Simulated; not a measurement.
Reactions of CH4F2OSi, SMILES `O[SiH2]C(F)F`.

Isolated molecules relaxed with PBE0-D4/def2-TZVP; ΔE leaves out vibrations. CBS: MP2 limit from def2 TZ/QZ plus the TZ coupled-cluster correction, frozen cores. This one scheme is used for every species. DFT in def2-TZVPP. def2 core potentials past Kr. For Br, Sb, Te outer-core shells are correlated without core-valence functions, which leaves a few kJ/mol of doubt a bond. Scalar relativity is left out up to krypton. Each species was taken in one conformer, which may not be the lowest. Close contacts that the SMILES don't draw, and that count in the energies: Al···F 1.96 Å in `F[CH](F)[AlH2]`.

| reaction | CCSD(T)/CBS(def2) (kcal/mol) |
| --- | --- |
| `O[SiH2]C(F)F` + HBr → `FC(F)Br` + `O[SiH3]` | 7.8 |
| `O[SiH2]C(F)F` + H₂Te → `O[SiH2][TeH]` + `FCF` | -22.4 |
| `O[SiH2]C(F)F` + `C=[N][SbH][OH]` → `C=[N][SbH][SiH2]O` + `OC(F)F` | ? |
| `O[SiH2]C(F)F` + HBr → `O[SiH2]C(F)Br` + H–F | -4.1 |
| `O[SiH2]C(F)F` + `CO[SiH](O)O` → `CO[SiH](O)O[SiH2]O` + `FCF` | ? |
| `O[SiH2]C(F)F` + `FBS` → `O[SiH2]SBF` + `FCF` | -22.3 |
| `O[SiH2]C(F)F` + `C=C[SiH2][AlH2]` → `C=C[SiH2][SiH2]O` + `F[CH](F)[AlH2]` | 2.7 |

Q: Fill in the missing values. (An estimate is asked.)

A: Computed: `O[SiH2]C(F)F` + `C=[N][SbH][OH]` → `C=[N][SbH][SiH2]O` + `OC(F)F`: -1.7 kcal/mol; `O[SiH2]C(F)F` + `CO[SiH](O)O` → `CO[SiH](O)O[SiH2]O` + `FCF`: -38.8 kcal/mol.

Largest T1 diagnostic: 0.015, for `C=[N][SbH][OH]`.

Wall times of runs on species here: CCSD(T)/def2-TZVPP single point (19 runs), 0.25 s to 7.4 min each. They ran on 2 to 4 threads of various AMD EPYC, Arm Neoverse and Intel Xeon processors (where recorded), plus one NVIDIA H100 GPU for one of the runs. Some shared hosts and GPUs; development build.
